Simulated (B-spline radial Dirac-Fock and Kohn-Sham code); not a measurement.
**Diagram lines of Fm⁷⁴⁺**

System: Fm⁷⁴⁺, configuration 1s2 2s2 2p6 3s2 3p6 3d8.

The run's input, task.json:

```json
{"items": [{
  "Z": 100,
  "q": 74,
  "cfg": [[1, 0, 2], [2, 0, 2], [2, 1, 6], [3, 0, 2], [3, 1, 6], [3, 2, 8]],
  "A": 257,
  "rrms": 5.8852,
  "do": ["binding"]
}]}
```

Run with: `python xray_run.py task.json out`

Level of theory: Dirac-Fock (average of configuration) total-energy differences with a finite nucleus, the Breit interaction including its frequency dependence, and self-energy and vacuum-polarisation corrections; a radial B-spline solver. A line energy is the difference of two single-hole energies; the list is a selection of electric-dipole transitions between resolved j subshells. Correlation energy is missing from these numbers.

```tsv
line	energy (keV)	wavelength (Å)
Kβ1	137.157	0.090396
Kβ3	135.683	0.091378
Kα1	121.228	0.10227
Kα2	115.405	0.10743
Lβ3	22.656	0.54725
Lβ4	21.182	0.58531
Lη	19.889	0.62339
Lℓ	14.065	0.88151
```

Values without a named source are computed, but for edge energies of neutral atoms, which are taken from tables.
